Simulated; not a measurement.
Input (CCSD(T)/aug-cc-pV(D+d)Z):
A basis named .json is the Basis Set Exchange file of that set.

Input:
```yaml
crystal:
  periodic: [false, false, false]
  atoms:
    - {symbol: S, position_ang: [-0.00000000, -0.00000000, -1.55270754]}
    - {symbol: C, position_ang: [0.00000000, 0.00000000, 0.00000000]}
    - {symbol: S, position_ang: [0.00000000, 0.00000000, 1.55270754]}
basis:
  gaussian:
    orbitals: aug-cc-pV_D+d_Z.json
magnetization: {spin_polarized: false}
correlation: {method: ccsd_t, electrons: outside_noble_gas}
output: {forces: true}
```

Output:

```
Functional definition: HF
integrals: 0.09 GiB planned
862 factors; integrals over basis functions are off by at most 1.0e-3 eV
mean field: 0.25 GiB planned
mean field evaluation 1: about -22664.8931 eV, gradient 1.1e1 eV
mean field evaluation 2: about -22664.9177 eV, gradient 1.1e1 eV
mean field evaluation 4: about -22665.4342 eV, gradient 3.3e0 eV
mean field evaluation 8: about -22665.4627 eV, gradient 2.8e-4 eV
mean field evaluation 16: about -22665.4620 eV, gradient 4.9e-1 eV
mean field -22665.46273184 eV, -832.9403921927 hartree, gradient 3.0e-6 eV, S^2 0.000000; 0 other end points of the search recorded, 0 dependent functions left out
11 core orbitals not correlated
reference -22665.46273184 eV, -832.9403921927 hartree; 8, 8 occupied and 68, 68 virtual orbitals, 862 factors
densities: 0.32 GiB planned
second order -11.29115838 eV of doubles, -0.00000000 eV of singles
coupled cluster: 0.23 GiB planned
cycle   1  -11.12425391 eV  change    1.7e-1 eV  update   1.2e-1
cycle   2  -11.54137156 eV  change   -4.2e-1 eV  update   4.2e-2
cycle   3  -11.64890501 eV  change   -1.1e-1 eV  update   1.9e-2
cycle   4  -11.63939934 eV  change    9.5e-3 eV  update   5.1e-3
cycle   5  -11.63914761 eV  change    2.5e-4 eV  update   1.9e-3
cycle   6  -11.63831836 eV  change    8.3e-4 eV  update   3.5e-4
cycle   7  -11.63822029 eV  change    9.8e-5 eV  update   1.0e-4
cycle   8  -11.63823931 eV  change   -1.9e-5 eV  update   3.0e-5
cycle   9  -11.63823433 eV  change    5.0e-6 eV  update   8.0e-6
cycle  10  -11.63822955 eV  change    4.8e-6 eV  update   2.3e-6
coupled cluster: 0.24 GiB planned
perturbative correction -0.71935564 eV, -0.0264358322 hartree
the calculation of the forces begins
Total energy: -22677.82031703 eV, -833.3945250722 hartree
Atom 0 at    -0.000000    -0.000000    -1.552708 Å, force     0.000000    -0.000000    -1.317594 eV/Å
Atom 1 at     0.000000     0.000000     0.000000 Å, force     0.000000     0.000000    -0.000000 eV/Å
Atom 2 at     0.000000     0.000000     1.552708 Å, force    -0.000000    -0.000000     1.317594 eV/Å
Dipole moment:     0.000000     0.000000    -0.000000 e Å
```
